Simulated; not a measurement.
Calculated with an electronic-structure code (gas phase, PBE0-D4/def2-TZVP geometries, no zero-point term in ΔE). CCSD(T)/CBS is the MP2 limit (def2-TZVPP, def2-QZVPP) plus CCSD(T) − MP2 in def2-TZVPP, frozen cores. DFT in def2-TZVPP. Each species was taken in one conformer, which may not be the lowest.

Reaction (isomerisation): `CB(N)C[SiH3]` → `BCN[SiH2]C`

`CB(N)C[SiH3]`:

Cartesian coordinates in Å:
```
C -0.091 0.108 -1.911
B -0.570 -0.277 -0.460
N -1.105 -1.547 -0.216
C -0.420 0.740 0.735
Si 1.241 0.545 1.580
H -0.127 -0.718 -2.627
H 0.931 0.498 -1.899
H -0.715 0.917 -2.308
H -1.428 -1.850 0.687
H -1.192 -2.248 -0.931
H -0.480 1.776 0.386
H -1.186 0.603 1.506
H 2.355 0.659 0.599
H 1.447 1.582 2.629
H 1.339 -0.790 2.231
```

`BCN[SiH2]C`:

Z-matrix (Å, degrees):
```
C
N 1 1.443
B 1 1.544 2 118.3
H 1 1.113 2 112.7 3 -119.6
H 1 1.103 2 111.5 3 125.7
Si 2 1.719 1 124.4 3 171.9
H 2 1.006 1 113.9 3 11.4
H 3 1.200 1 121.8 2 -6.1
H 3 1.197 1 118.7 2 176.0
C 6 1.867 2 111.8 1 62.9
H 6 1.497 2 112.1 1 -57.5
H 6 1.488 2 106.0 1 -175.7
H 10 1.092 6 111.1 2 60.2
H 10 1.093 6 110.4 2 -179.4
H 10 1.093 6 111.1 2 -60.3
```

```tsv
level	ΔE (kJ/mol)
r2SCAN	195.2
HF/def2-TZVPP	171.6
MP2/def2-QZVPP	193.3
MP2/CBS(def2)	192.8
```

(1) What does CCSD(T)/CBS give? (Estimate.)

Largest T1 diagnostic among the species: 0.011.

Results:

(1) The program gave: +190.5 kJ/mol. The listed levels differ from it by 4.7, -18.9, 2.8, 2.3 kJ/mol.

In def2-TZVPP, CCSD(T) changes the Hartree–Fock value by +21.3 kJ/mol (the triples alone add +3.2 kJ/mol) and MP2 changes it by +23.6 kJ/mol.

CCSD(T)/CBS has its own doubt, a few kJ/mol and more with outer-core shells, so smaller differences from it don't rank the levels.

Wall-clock times of runs on species here (15 atoms): PBE0-D4/def2-TZVPP single point (2 runs), 2.9 to 3.9 s each; MP2/def2-QZVPP single point (2 runs), 30 to 36 s each; PBE0-D4/def2-TZVP relaxation (2 runs), 29 s to 2.6 min each; PBE0-D4/def2-TZVP vibrational analysis, 4.4 min; CCSD(T)/def2-TZVPP single point (2 runs), 6.9 to 18 min each. They ran on 4 threads of Arm Neoverse V1 or Intel Xeon Platinum 8488C (where recorded). Some hosts were shared, so the times are rough. The program was a development build.
